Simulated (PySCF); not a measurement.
**C₂H₆NSi, SMILES `C=C[N+][SiH3]` (charge 1, multiplicity 3)**

All values below come from B3LYP-D3(BJ)/def2-TZVP in PySCF.

```
Property                                                         Value
-----------------------------  ---------------------------------------
highest occupied spin orbital                                -12.95 eV
total energy                                              -423.7987 Ha
cost                           about 2.8 core-minutes (a rough figure)
```

```xyz
10

C     -1.9840     0.7048     0.1872
C     -0.9145    -0.0351     0.7104
N      0.2292    -0.1481     0.1523
Si     1.8929    -0.4350    -0.4513
H     -2.9168     0.7427     0.7310
H     -1.8867     1.2355    -0.7497
H     -1.0382    -0.5658     1.6634
H      2.4854     0.9077    -0.5229
H      1.6962    -1.1147    -1.7390
H      2.4367    -1.2919     0.6212
```
Charge +1, spin multiplicity 3.
